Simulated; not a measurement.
## Nudged elastic band run: ClH$_{7}$O$_{2}$SiSn

The input (input.yaml):

```yaml
crystal:
  periodic: [false, false, false]
  atoms:
    - { symbol: Sn, position_ang: [-0.496136, -0.312653, 0.070129] }
    - { symbol: Cl, position_ang: [-0.37417, -0.663942, 2.3809] }
    - { symbol: O, position_ang: [1.243881, 0.319649, -0.566733] }
    - { symbol: H, position_ang: [1.90267, -0.363187, -0.687239] }
    - { symbol: H, position_ang: [-1.689698, 0.794133, -0.356747] }
    - { symbol: O, position_ang: [-0.752889, -2.092355, -0.700918] }
    - { symbol: H, position_ang: [-0.817295, -2.798269, -0.059091] }
    - { symbol: Si, position_ang: [1.880621, 2.627724, 1.257587] }
    - { symbol: H, position_ang: [2.507834, 1.418052, 1.826037] }
    - { symbol: H, position_ang: [2.492555, 2.996917, -0.034314] }
    - { symbol: H, position_ang: [2.067479, 3.750485, 2.210795] }
    - { symbol: H, position_ang: [0.421046, 2.427245, 1.098694] }
basis:
  gaussian: { orbitals: def2-SVP }
hamiltonian:
  xc: { name: BHLYP }
  dispersion: d4
neb:
  order_check: false
  images: 7
  f_tol: 0.5
  max_iterations: 60
  final_atoms:
    - { symbol: Sn, position_ang: [0.37092668, 0.64120688, -0.32241961] }
    - { symbol: Cl, position_ang: [-0.61979236, 0.5106814, 3.1902507] }
    - { symbol: O, position_ang: [1.53396753, 0.01613312, -1.78952115] }
    - { symbol: H, position_ang: [1.12765781, -0.54073918, -2.45020429] }
    - { symbol: H, position_ang: [-1.14939263, 1.04147959, -0.99540773] }
    - { symbol: O, position_ang: [0.02282949, -1.0028464, 0.79512728] }
    - { symbol: H, position_ang: [-0.49020839, -1.71310244, 0.41359621] }
    - { symbol: Si, position_ang: [1.78851864, 2.17817181, 1.15478601] }
    - { symbol: H, position_ang: [2.4955116, 1.33631658, 2.1366257] }
    - { symbol: H, position_ang: [2.75619881, 2.85001519, 0.25909585] }
    - { symbol: H, position_ang: [0.91891696, 3.17915569, 1.79959258] }
    - { symbol: H, position_ang: [-0.36923614, -0.39267324, 2.24757844] }
  initial_path:
    images:
      - { positions_ang: [[-0.496136, -0.312653, 0.070129], [-0.37417, -0.663942, 2.3809], [1.243881, 0.319649, -0.566733], [1.90267, -0.363187, -0.687239], [-1.689698, 0.794133, -0.356747], [-0.752889, -2.092355, -0.700918], [-0.817295, -2.798269, -0.059091], [1.880621, 2.627724, 1.257587], [2.507834, 1.418052, 1.826037], [2.492555, 2.996917, -0.034314], [2.067479, 3.750485, 2.210795], [0.421046, 2.427245, 1.098694]] }
      - { positions_ang: [[-0.37217779, -0.2350821, 0.05344487], [-0.25361856, -0.52229614, 2.47558225], [1.38794753, 0.25901517, -0.60480365], [1.96689477, -0.48743979, -0.73578408], [-1.48813159, 0.94824296, -0.39090798], [-0.78987652, -1.97078551, -0.69320618], [-0.94068117, -2.62664849, -0.01880042], [1.76940826, 2.52696315, 1.1701408], [2.53157398, 1.50810145, 1.78526723], [2.33745736, 3.00281215, -0.08468499], [1.69613877, 3.57244915, 2.10024319], [0.54096295, 2.12846701, 1.38260896]] }
      - { positions_ang: [[-0.24821957, -0.1575112, 0.03676074], [-0.13306713, -0.38065029, 2.5702645], [1.53201406, 0.19838133, -0.6428743], [2.03111953, -0.61169258, -0.78432916], [-1.28656517, 1.10235291, -0.42506896], [-0.82686405, -1.84921603, -0.68549435], [-1.06406733, -2.45502798, 0.02149016], [1.65819553, 2.42620231, 1.08269459], [2.55531396, 1.5981509, 1.74449746], [2.18235972, 3.00870731, -0.13505598], [1.32479854, 3.39441329, 1.98969139], [0.66087991, 1.82968902, 1.66652392]] }
      - { positions_ang: [[-0.12426136, -0.0799403, 0.02007661], [-0.01251569, -0.23900443, 2.66494674], [1.6760806, 0.1377475, -0.68094495], [2.0953443, -0.73594536, -0.83287425], [-1.08499876, 1.25646287, -0.45922994], [-0.86385157, -1.72764654, -0.67778253], [-1.1874535, -2.28340747, 0.06178074], [1.54698279, 2.32544146, 0.99524839], [2.57905393, 1.68820035, 1.7037277], [2.02726208, 3.01460246, -0.18542697], [0.9534583, 3.21637744, 1.87913958], [0.78079686, 1.53091104, 1.95043888]] }
      - { positions_ang: [[-0.00030314, -0.0023694, 0.00339247], [0.10803575, -0.09735857, 2.75962899], [1.82014713, 0.07711366, -0.7190156], [2.15956907, -0.86019815, -0.88141933], [-0.88343234, 1.41057282, -0.49339093], [-0.90083909, -1.60607705, -0.6700707], [-1.31083967, -2.11178696, 0.10207132], [1.43577006, 2.22468061, 0.90780218], [2.60279391, 1.7782498, 1.66295793], [1.87216445, 3.02049762, -0.23579796], [0.58211807, 3.03834158, 1.76858778], [0.90071381, 1.23213305, 2.23435384]] }
      - { positions_ang: [[0.09250431, 0.15852467, -0.07806055], [-0.07392128, 0.05465142, 2.86728442], [1.74860223, 0.06186853, -0.98664199], [1.90159125, -0.78033341, -1.27361557], [-0.94992241, 1.31829951, -0.61889513], [-0.66992195, -1.45526939, -0.30377121], [-1.10568185, -2.01211583, 0.17995254], [1.5239572, 2.21305341, 0.96954814], [2.57597333, 1.66776649, 1.78137487], [2.09317304, 2.97787701, -0.11207451], [0.6663178, 3.07354511, 1.77633898], [0.58322632, 0.82593148, 2.23765999]] }
      - { positions_ang: [[0.18531177, 0.31941874, -0.15951357], [-0.25587831, 0.20666141, 2.97493985], [1.67705733, 0.04662339, -1.25426838], [1.64361344, -0.70046866, -1.66581181], [-1.01641248, 1.22602621, -0.74439933], [-0.4390048, -1.30446173, 0.06252829], [-0.90052403, -1.9124447, 0.25783377], [1.61214435, 2.20142621, 1.0312941], [2.54915276, 1.55728319, 1.89979181], [2.31418163, 2.9352564, 0.01164894], [0.75051752, 3.10874864, 1.78409018], [0.26573884, 0.4197299, 2.24096614]] }
      - { positions_ang: [[0.27811923, 0.48031281, -0.24096659], [-0.43783533, 0.35867141, 3.08259528], [1.60551243, 0.03137825, -1.52189476], [1.38563562, -0.62060392, -2.05800805], [-1.08290256, 1.1337529, -0.86990353], [-0.20808766, -1.15365406, 0.42882778], [-0.69536621, -1.81277357, 0.33571499], [1.70033149, 2.18979901, 1.09304005], [2.52233218, 1.44679988, 2.01820876], [2.53519022, 2.8926358, 0.1353724], [0.83471724, 3.14395216, 1.79184138], [-0.05174865, 0.01352833, 2.24427229]] }
      - { positions_ang: [[0.37092668, 0.64120688, -0.32241961], [-0.61979236, 0.5106814, 3.1902507], [1.53396753, 0.01613312, -1.78952115], [1.12765781, -0.54073918, -2.45020429], [-1.14939263, 1.04147959, -0.99540773], [0.02282949, -1.0028464, 0.79512728], [-0.49020839, -1.71310244, 0.41359621], [1.78851864, 2.17817181, 1.15478601], [2.4955116, 1.33631658, 2.1366257], [2.75619881, 2.85001519, 0.25909585], [0.91891696, 3.17915569, 1.79959258], [-0.36923614, -0.39267324, 2.24757844]] }
```

Command:

```bash
$ dft run input.yaml --threads 4 --pin off --max-ram 5120MiB --backend cpu --events-out ev --progress --plain --runs-dir out
```

Output, in part (warnings, iteration lines, the closing report on the highest movable image, with atoms numbered from 0):

```
NEB end point (image 0): max|allowed force component| = 1.967e-2 eV/Å (the criterion of neb.relax_end_points is 1.000e-1)
NEB end point (image 8): max|allowed force component| = 2.449e-2 eV/Å (the criterion of neb.relax_end_points is 1.000e-1)
NEB iter   1: max|band force component| = 2.827e1 eV/Å  barrier→ = 8.7547 eV  barrier← = 8.3234 eV  Δτ_max = 0.2000 Å  (230 SCF iters)
NEB iter   2: max|band force component| = 1.464e1 eV/Å  barrier→ = 3.6661 eV  barrier← = 3.2349 eV  Δτ_max = 0.2000 Å  (216 SCF iters)
NEB iter   3: max|band force component| = 6.397e0 eV/Å  barrier→ = 2.8934 eV  barrier← = 2.4621 eV  Δτ_max = 0.2000 Å  (205 SCF iters)
NEB iter   4: max|band force component| = 1.817e0 eV/Å  barrier→ = 2.6118 eV  barrier← = 2.1805 eV  Δτ_max = 0.2000 Å  (207 SCF iters)
NEB iter   5: max|band force component| = 6.068e-1 eV/Å  barrier→ = 2.4270 eV  barrier← = 1.9957 eV  Δτ_max = 0.1995 Å  (202 SCF iters)
NEB iter   6: max|band force component| = 1.276e0 eV/Å  barrier→ = 2.3077 eV  barrier← = 1.8764 eV  Δτ_max = 0.1005 Å  (205 SCF iters)
NEB iter   7: max|band force component| = 6.461e-1 eV/Å  barrier→ = 2.2791 eV  barrier← = 1.8478 eV  Δτ_max = 0.2000 Å  (193 SCF iters)
NEB iter   8: max|band force component| = 1.062e0 eV/Å  barrier→ = 2.2300 eV  barrier← = 1.7987 eV  Δτ_max = 0.0999 Å  (202 SCF iters)
NEB iter   9: max|band force component| = 6.572e-1 eV/Å  barrier→ = 2.1304 eV  barrier← = 1.6991 eV  CI = image 4  Δτ_max = 0.1996 Å  (200 SCF iters)
NEB iter  10: max|band force component| = 7.418e-1 eV/Å  barrier→ = 2.0428 eV  barrier← = 1.6115 eV  CI = image 4  Δτ_max = 0.2000 Å  (205 SCF iters)
NEB iter  11: max|band force component| = 8.968e-1 eV/Å  barrier→ = 2.0008 eV  barrier← = 1.5696 eV  CI = image 4  Δτ_max = 0.1989 Å  (203 SCF iters)
NEB iter  12: max|band force component| = 1.136e0 eV/Å  barrier→ = 2.0427 eV  barrier← = 1.6114 eV  CI = image 4  Δτ_max = 0.1985 Å  (204 SCF iters)
NEB iter  13: max|band force component| = 1.410e0 eV/Å  barrier→ = 2.1100 eV  barrier← = 1.6787 eV  CI = image 4  Δτ_max = 0.1946 Å  (202 SCF iters)
NEB iter  14: max|band force component| = 8.610e-1 eV/Å  barrier→ = 2.3913 eV  barrier← = 1.9600 eV  CI = image 4  Δτ_max = 0.2000 Å  (201 SCF iters)
NEB iter  15: max|band force component| = 3.364e-1 eV/Å  barrier→ = 2.4581 eV  barrier← = 2.0268 eV  CI = image 4  Δτ_max = 0.0000 Å  (390 SCF iters)
Total energy: -30425.10012658 eV, -1118.1018067784 hartree
Atom 0 at     0.014067     0.237203    -0.189926 Å, force     0.057811    -0.043259     0.346924 eV/Å
Atom 1 at    -0.808887     0.114256     2.577202 Å, force    -0.131770    -0.041947    -0.221734 eV/Å
Atom 2 at     1.707907     0.230966    -1.203677 Å, force    -0.139085     0.078040     0.015033 eV/Å
Atom 3 at     2.081559    -0.648646    -1.246098 Å, force     0.027140    -0.061270    -0.044442 eV/Å
Atom 4 at    -1.228373     1.168230    -0.850721 Å, force     0.005482    -0.016274    -0.032061 eV/Å
Atom 5 at    -0.237705    -1.698571    -0.044826 Å, force     0.009882     0.229182     0.063957 eV/Å
Atom 6 at    -0.702762    -1.874533     0.774162 Å, force    -0.000302    -0.159956     0.058166 eV/Å
Atom 7 at     1.598430     2.149998     1.203287 Å, force    -0.062829    -0.104504     0.045142 eV/Å
Atom 8 at     2.847662     1.481565     1.612186 Å, force    -0.004889     0.030789    -0.027295 eV/Å
Atom 9 at     1.711538     2.827486    -0.104956 Å, force     0.000189     0.028662     0.053306 eV/Å
Atom 10 at     1.099945     3.086470     2.230335 Å, force     0.052487     0.057272     0.019176 eV/Å
Atom 11 at     0.302517     1.029376     1.682132 Å, force     0.185885     0.003264    -0.276171 eV/Å
Dipole moment:     0.138459     0.300423    -0.298375 e Å
```

The run converged. The threshold of 0.5 eV/Å is loose, so the images may lie well off the minimum-energy path. Neighbouring images differ by up to 1.6 eV, so the band resolves the path poorly. The order of the point at the top wasn't checked. The orbitals stay closed-shell, which can raise the energy where a bond breaks towards radicals; this wasn't checked here.

Final band (atoms are numbered from 1 in the order of the input):

```tsv
image	path coordinate (Å)	energy (kJ/mol)	Sn1–Cl2 (Å)	Si8–H12 (Å)	Sn1–Si8 (Å)
0	0.00	0.0	2.34	1.48	3.96
1	0.96	3.6	2.34	1.48	3.86
2	1.93	27.4	2.35	1.47	3.56
3	2.90	85.4	2.45	1.49	3.25
4	3.87	237.2	2.89	1.78	2.85
5	5.13	117.1	3.53	2.56	2.60
6	6.38	69.4	3.74	3.23	2.56
7	7.64	42.9	3.78	3.51	2.57
8	8.90	41.6	3.65	3.53	2.56
```

The run took 4.6 min on 4 threads of Arm Neoverse V2, with other jobs on the host, peak memory 0.35 GiB.
